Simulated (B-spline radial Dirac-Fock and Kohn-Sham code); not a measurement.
# Widths and yields of inner-shell holes in U²⁺

System: the U²⁺ ion in the configuration 1s2 2s2 2p6 3s2 3p6 3d10 4s2 4p6 4d10 4f14 5s2 5p6 5d10 5f4 6s2 6p6.

Calculated with a radial atomic solver, using one-electron (LDA, Dirac) transition rates at Dirac-Fock energies.

Partial widths are in eV. Coster-Kronig decay leaves a hole in the same principal shell; its rates are the weakest part of the model, often 1.5 to 2.5 times too large and more for N holes. Holes without an open Auger channel, or with an unreliable SCF state, are not listed.

```
hole  radiative  Auger  Coster-Kronig  total  fluorescence yield  lifetime (fs)
   K       90.8   2.05              0   92.9               0.978        0.00709
  L1       2.46   2.24           11.7   16.4               0.150         0.0402
  L2       4.23   3.11           1.17   8.51               0.497         0.0773
  L3       3.58   4.58              0   8.16               0.438         0.0807
  M1      0.115   1.63           18.0   19.7             0.00583         0.0334
  M2      0.125   1.74           13.0   14.8             0.00845         0.0444
  M3      0.139   2.42           8.23   10.8              0.0129         0.0610
  M4      0.180   3.31          0.270   3.76              0.0480          0.175
  M5      0.167   3.54              0   3.71              0.0451          0.178
  N1    0.00655  0.429           14.1   14.5            0.000452         0.0454
  N2    0.00825  0.465           12.5   13.0            0.000637         0.0508
  N3    0.00579  0.524           9.19   9.72            0.000595         0.0677
  N4    0.00406  0.638           5.53   6.17            0.000658          0.107
  N5    0.00315  0.730           5.11   5.84            0.000539          0.113
  N6   0.000118  0.263              0  0.263            0.000448           2.50
  N7   0.000107  0.302              0  0.302            0.000353           2.18
```
